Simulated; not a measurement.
Clusters of 5 atoms, binary: binding per atom (eV) at several levels, gas phase, relaxed structures. Clusters are the lowest isomers that short searches found in that spin, judged at the geometry's level. Core potentials for Sn, Te in the def2 sets, no spin–orbit coupling. Binding counts from free atoms in the multiplicity of their measured ground term, without zero-point energy. Singlets are spin-restricted. The structures are stationary points that may keep the symmetry of their start. Correlated methods freeze inner cores and use unrestricted references for open shells. Remarks come from the PBE and PBE0 runs and from stability tests at other levels; not every state was tested.

```csv
species,state,geometry,PBE-D4/def2-SVP,r2SCAN-D4/def2-TZVPD,PBE0-D4/def2-SVP,PBE0-D4/def2-TZVPD,RPA@PBE/def2-TZVP,MP2/def2-TZVP,remarks
GeTe4,singlet,PBE-D4/def2-SVP,2.46,2.27,2.24,2.30,1.90,2.22,–
Si2Ge3,singlet,PBE-D4/def2-SVP,3.10,3.00,2.92,2.96,2.55,2.98,–
SiSn4,singlet,PBE-D4/def2-SVP,2.76,2.63,2.59,2.63,2.27,2.76,–
Ge3Te2,singlet,PBE-D4/def2-SVP,3.00,2.85,2.81,2.85,2.46,2.88,–
Ge3C2,singlet,PBE-D4/def2-SVP,4.17,3.95,3.94,3.93,3.46,4.02,–
B2C3,singlet,r2SCAN-D4/def2-SVP,5.16,4.77,4.87,4.77,4.07,4.79,restricted SCF unstable
Si4C,singlet,B3LYP-D4/def2-SVP,3.90,3.75,3.72,3.76,3.26,3.74,–
```

Timing: 80 timed runs behind this (inputs of 5 atoms) needed 0.65 s to 2.3 min of wall time each (median 7.8 s), on 2 to 4 threads of various Arm Neoverse and Intel Xeon processors. The hosts were shared with other jobs. The program was a development build.
